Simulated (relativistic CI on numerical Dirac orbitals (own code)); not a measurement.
Energy levels of Pa LIII

Computed by Dirac-Coulomb-Breit CI, separate exchange-only KLI orbitals for each configuration, QED by a radiative potential, unscaled Slater integrals (own radial code, finite nucleus).

Configuration list (outside the closed core [Ar] 3d10): 4s²4p⁶4d³, 4s²4p⁶4d²4f, 4s²4p⁵4d⁴, 4s²4p⁵4d³4f, 4s4p⁶4d⁴, 4s4p⁶4d³4f, 4s²4p⁶4d²5s, 4s²4p⁶4d4f5s, 4s²4p⁶4d²5p, 4s²4p⁵4d³5s, 4p⁶4d⁴4f, 4s²4p⁶4d²5f, 4s4p⁶4d²4f5s, 4s²4p⁶4d5s5p, 4s²4p⁶4d²6s, 4s²4p⁶4d²6p, 4s²4p⁶4d²6f, 4s²4p⁶4d²7p, 4s²4p⁶4d4f², 4s²4p⁶4f³, 4s²4p⁵4d4f³, 4s4p⁶4d4f³, 4s²4p⁶4f²5s, 4p⁶4d⁵, 4p⁵4d⁶, 4p⁵4d⁵4f, 4s²4p⁶4d5s², 4s²4p⁶4f5s², 4s²4p⁵4d4f5s², 4s4p⁶4d4f5s². Double excitations out of closed p, d and f shells are left out; levels of such configurations are missing from the list, as are those of other unlisted configurations, and high levels can miss mixing partners. These lack a partner that the ground configuration has and come out too high: 4s²4p⁶4d²5p, 4s²4p⁵4d³5s, 4s²4p⁶4d²5f, 4s²4p⁶4d²6s, 4s²4p⁶4d²6p.

The lowest level is 4s²4p⁶4d³ ⁴F3/2, with 41 % of that term; Hund's rules for 4s²4p⁶4d³ give ⁴F with J = 3/2, in agreement.

| No. | Configuration | Term | J | E (eV) | % | Landé g | Lifetime (s) |
| --- | --- | --- | --- | --- | --- | --- | --- |
| 1 | 4s²4p⁶4d³ | ⁴F | 3/2 | 0.000 | 41 | 0.742 |  |
| 2 | 4s²4p⁶4d³ | ⁴F | 5/2 | 50.554 | 79 | 1.058 | 6.63e-07 |
| 3 | 4s²4p⁶4d³ | ⁴P | 3/2 | 53.618 | 38 | 1.163 | 8.46e-07 |
| 4 | 4s²4p⁶4d³ | ²H | 9/2 | 56.287 | 48 | 1.028 |  |
| 5 | 4s²4p⁶4d³ | ²G | 7/2 | 56.437 | 50 | 1.034 | 4.21e-04 |
| 6 | 4s²4p⁶4d³ | ⁴P | 1/2 | 56.717 | 56 | 1.795 | 2.26e-06 |
| 7 | 4s²4p⁶4d³ | ²D | 5/2 | 69.624 | 48 | 1.217 | 8.12e-06 |
| 8 | 4s²4p⁶4d³ | ⁴F | 7/2 | 106.046 | 70 | 1.133 | 3.81e-07 |
| 9 | 4s²4p⁶4d³ | ⁴F | 9/2 | 108.912 | 48 | 1.131 | 6.47e-07 |
| 10 | 4s²4p⁶4d³ | ⁴P | 3/2 | 111.324 | 40 | 1.104 | 3.41e-07 |
| 11 | 4s²4p⁶4d³ | ²P | 1/2 | 113.079 | 56 | 1.528 | 5.06e-07 |
| 12 | 4s²4p⁶4d³ | ⁴P | 5/2 | 113.175 | 45 | 1.322 | 6.06e-07 |
| 13 | 4s²4p⁶4d³ | ²H | 11/2 | 114.101 | 99 | 1.083 | 1.67e-06 |
| 14 | 4s²4p⁶4d³ | ²F | 5/2 | 118.677 | 43 | 1.079 | 1.03e-06 |
| 15 | 4s²4p⁶4d³ | ²F | 7/2 | 118.733 | 75 | 1.080 | 1.31e-06 |
| 16 | 4s²4p⁶4d³ | ²D | 3/2 | 130.241 | 83 | 0.858 | 7.10e-07 |
| 17 | 4s²4p⁶4d³ | ²G | 9/2 | 164.418 | 48 | 1.172 | 3.32e-07 |
| 18 | 4s²4p⁶4d³ | ²P | 3/2 | 171.634 | 44 | 1.161 | 3.17e-07 |
| 19 | 4s²4p⁶4d³ | ²D | 5/2 | 177.436 | 58 | 1.173 | 2.75e-07 |
| 20 | 4s²4p⁵4d⁴ | ⁴P° | 3/2 | 228.180 | 20 | 1.416 | 7.04e-11 |
| 21 | 4s²4p⁵4d⁴ | ⁴D° | 5/2 | 274.222 | 27 | 1.478 | 6.89e-11 |
| 22 | 4s²4p⁵4d⁴ | ⁴P° | 1/2 | 279.373 | 27 | 1.740 | 3.61e-11 |
| 23 | 4s²4p⁵4d⁴ | ⁴D° | 7/2 | 280.058 | 23 | 1.248 | 7.26e-11 |
| 24 | 4s²4p⁵4d⁴ | ²D° | 3/2 | 280.423 | 26 | 1.290 | 7.72e-11 |
| 25 | 4s²4p⁵4d⁴ | ⁴F° | 9/2 | 280.504 | 28 | 1.197 | 8.50e-11 |
| 26 | 4s²4p⁵4d⁴ | ⁴G° | 11/2 | 283.791 | 31 | 1.146 | 1.41e-10 |
| 27 | 4s²4p⁵4d⁴ | ²G° | 7/2 | 284.730 | 22 | 1.088 | 5.56e-11 |
| 28 | 4s²4p⁵4d⁴ | ⁴F° | 5/2 | 287.646 | 23 | 1.040 | 4.25e-11 |
| 29 | 4s²4p⁵4d⁴ | ⁴D° | 3/2 | 289.927 | 22 | 1.405 | 5.69e-11 |
| 30 | 4s²4p⁵4d⁴ | ⁴D° | 5/2 | 291.949 | 23 | 1.220 | 2.83e-11 |
| 31 | 4s²4p⁵4d⁴ | ²G° | 9/2 | 294.090 | 31 | 1.122 | 1.54e-10 |
| 32 | 4s²4p⁵4d⁴ | ⁴F° | 7/2 | 295.682 | 24 | 1.138 | 1.03e-10 |
| 33 | 4s²4p⁵4d⁴ | ²F° | 5/2 | 296.949 | 26 | 0.866 | 3.23e-12 |
| 34 | 4s²4p⁵4d⁴ | ²D° | 3/2 | 302.484 | 27 | 0.813 | 2.29e-12 |
| 35 | 4s²4p⁵4d⁴ | ⁴D° | 1/2 | 302.802 | 27 | 0.756 | 1.46e-12 |
| 36 | 4s²4p⁶4d²4f | ⁴H° | 7/2 | 317.192 | 45 | 0.820 | 1.90e-09 |
| 37 | 4s²4p⁶4d²4f | ⁴I° | 9/2 | 318.229 | 56 | 0.818 | 2.05e-09 |
| 38 | 4s²4p⁵4d⁴ | ⁶D° | 7/2 | 326.350 | 29 | 1.320 | 6.51e-11 |
| 39 | 4s²4p⁵4d⁴ | ⁶D° | 9/2 | 327.696 | 29 | 1.255 | 1.20e-10 |
| 40 | 4s²4p⁵4d⁴ | ⁶D° | 3/2 | 328.966 | 22 | 1.509 | 4.45e-11 |
| 41 | 4s²4p⁵4d⁴ | ⁴P° | 1/2 | 330.734 | 31 | 1.442 | 4.89e-12 |
| 42 | 4s²4p⁵4d⁴ | ⁴D° | 5/2 | 331.331 | 17 | 1.244 | 7.79e-11 |
| 43 | 4s²4p⁵4d⁴ | ⁴D° | 7/2 | 331.432 | 26 | 1.188 | 8.20e-11 |
| 44 | 4s²4p⁶4d²4f | ²P° | 1/2 | 331.605 | 27 | 0.827 | 8.20e-13 |
| 45 | 4s²4p⁵4d⁴ | ⁴G° | 11/2 | 331.607 | 30 | 1.183 | 1.76e-10 |
| 46 | 4s²4p⁵4d⁴ | ⁴F° | 5/2 | 333.410 | 21 | 1.318 | 9.24e-11 |
| 47 | 4s²4p⁵4d⁴ | ⁴H° | 9/2 | 334.183 | 16 | 1.097 | 8.43e-11 |
| 48 | 4s²4p⁵4d⁴ | ⁴I° | 13/2 | 335.067 | 45 | 1.150 | 8.88e-11 |
| 49 | 4s²4p⁶4d²4f | ²F° | 5/2 | 335.165 | 34 | 0.867 | 1.53e-10 |
| 50 | 4s²4p⁵4d⁴ | ⁴H° | 11/2 | 335.530 | 20 | 1.086 | 2.61e-10 |
| 51 | 4s²4p⁵4d⁴ | ⁴F° | 3/2 | 336.003 | 27 | 1.228 | 6.65e-11 |
| 52 | 4s²4p⁵4d⁴ | ⁴F° | 7/2 | 336.429 | 25 | 1.109 | 8.15e-11 |
| 53 | 4s²4p⁵4d⁴ | ⁴G° | 11/2 | 336.966 | 21 | 1.144 | 1.13e-10 |
| 54 | 4s²4p⁵4d⁴ | ²K° | 15/2 | 337.756 | 53 | 1.122 | 1.61e-03 |
| 55 | 4s²4p⁵4d⁴ | ²G° | 9/2 | 337.844 | 32 | 1.137 | 8.12e-11 |
| 56 | 4s²4p⁵4d⁴ | ⁴F° | 5/2 | 338.061 | 21 | 1.117 | 7.33e-11 |
| 57 | 4s²4p⁵4d⁴ | ⁴F° | 7/2 | 338.195 | 20 | 1.187 | 3.54e-11 |
| 58 | 4s²4p⁵4d⁴ | ²H° | 9/2 | 340.440 | 29 | 1.099 | 6.83e-11 |
| 59 | 4s²4p⁵4d⁴ | ²F° | 5/2 | 341.808 | 37 | 1.051 | 1.14e-10 |
| 60 | 4s²4p⁵4d⁴ | ⁴D° | 7/2 | 341.968 | 34 | 1.199 | 4.45e-11 |
| 61 | 4s²4p⁵4d⁴ | ⁶P° | 3/2 | 342.484 | 20 | 1.338 | 2.65e-11 |
| 62 | 4s²4p⁵4d⁴ | ²I° | 13/2 | 343.566 | 55 | 1.095 | 1.58e-10 |
| 63 | 4s²4p⁵4d⁴ | ²D° | 3/2 | 346.871 | 40 | 0.940 | 3.80e-11 |
| 64 | 4s²4p⁵4d⁴ | ⁴G° | 11/2 | 347.063 | 29 | 1.136 | 8.69e-11 |
| 65 | 4s²4p⁵4d⁴ | ²F° | 5/2 | 347.396 | 17 | 1.152 | 1.31e-11 |
| 66 | 4s²4p⁵4d⁴ | ⁴G° | 9/2 | 347.849 | 22 | 1.095 | 2.81e-11 |
| 67 | 4s²4p⁵4d⁴ | ⁴G° | 7/2 | 349.907 | 23 | 1.000 | 2.73e-12 |
| 68 | 4s²4p⁵4d⁴ | ²H° | 11/2 | 351.668 | 23 | 1.076 | 4.93e-12 |
| 69 | 4s²4p⁵4d⁴ | ⁴D° | 3/2 | 351.942 | 28 | 0.951 | 5.09e-12 |
| 70 | 4s²4p⁵4d⁴ | ⁴D° | 1/2 | 352.013 | 59 | 0.642 | 3.57e-11 |

Energies count from the lowest computed level; ° marks odd parity; lifetimes are radiative, by E1, M1, E2, M2, E3 decay to levels of this space only; some are left blank where a channel outside the calculation adds to the decay or the decay crosses a small, uncertain gap.

The mean weight of the leading LS term, summed over parents, in these 70 levels is 36 %, and that of the leading jj configuration (from the same eigenvectors) 89 %, so jj coupling describes them better and the LS labels are nominal.

At this charge energies of transitions that change n are usually good to better than 1 %, and those within a shell (Δn = 0) to a few per cent.

LS names give the leading component of a level, which can be under half, so a name can repeat, a term be missing and a line seem to break the LS rules.

Time and hardware: the run behind this took 14 s on one thread of Arm Neoverse V2. The host was shared with other jobs.
